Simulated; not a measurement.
Cartesian coordinates (Å):
```xyz
7

B      1.2884    -0.2567     0.3735
C      0.3835     0.8006     0.0979
B     -0.9767     0.9075    -0.2911
B     -0.2934    -0.6124    -0.0707
H      2.3409    -0.6841     0.6804
H     -1.9417     1.5174    -0.5763
H     -0.8009    -1.6723    -0.1971
```
Charge +1, spin multiplicity 2.

Level of theory: frozen-core CCSD(T)/cc-pVTZ // PBE0-D3(BJ)/def2-TZVP. The geometry is that of the parent before the electron was removed.

* **HF energy**: -113.30562 Ha
* **MP2 correlation energy**: -0.39928 Ha

**Question.** Estimate the CCSD correlation energy, the (T) correction, the total energy and the T1 diagnostic.

**Answer.** 
The CCSD correlation energy is -0.43130 Ha, the (T) correction is -0.02350 Ha and the CCSD(T) total energy is -113.76041 Ha. The T1 diagnostic is 0.023.
